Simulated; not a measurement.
Reactions of CH7BO2Si (`OCBO[SiH3]`).

Calculated with an electronic-structure code (gas phase, PBE0-D4/def2-TZVP geometries, no zero-point term in ΔE). CCSD(T)/CBS is the MP2 limit (def2-TZVPP, def2-QZVPP) plus CCSD(T) − MP2 in def2-TZVPP, frozen cores. This one scheme is used for every species. Each species was taken in one conformer, which may not be the lowest. Close contacts that the SMILES don't draw, and that count in the energies: B···O 1.69 Å in `OCBBCl`.

Order these by ΔE at CCSD(T)/CBS, lowest first. (Estimate.)
A. `OCBO[SiH3]` + H₂ → `BO[SiH3]` + CH₃OH
B. `OCBO[SiH3]` → `C[SiH](O)BO`
C. `OCBO[SiH3]` + `SBBCl` → `OCBBCl` + `[SiH3]OBS`
D. `OCBO[SiH3]` → `OCOB[SiH3]`
E. `OCBO[SiH3]` + HCl → `OCBCl` + `O[SiH3]`
F. `OCBO[SiH3]` + `OCF` → `FCOBO[SiH3]` + CH₃OH
G. `OCBO[SiH3]` + H–F → `OCBF` + `O[SiH3]`
H. `OCBO[SiH3]` + `O=CS[SiH3]` → `O=CBO[SiH3]` + `OCS[SiH3]`

F (-1.40 eV), B (-0.79 eV), A (-0.18 eV), G (-0.05 eV), C (+0.24 eV), E (+0.37 eV), H (+0.50 eV), D (+1.59 eV).

Largest T1 diagnostic: 0.017, for `O=CS[SiH3]`.

Wall times of runs on species here: PBE0-D4/def2-TZVP vibrational analysis (16 runs), 0.15 s to 3 min each. They ran on 2 to 4 threads of various Arm Neoverse and Intel Xeon processors (where recorded). Some shared hosts; development build.
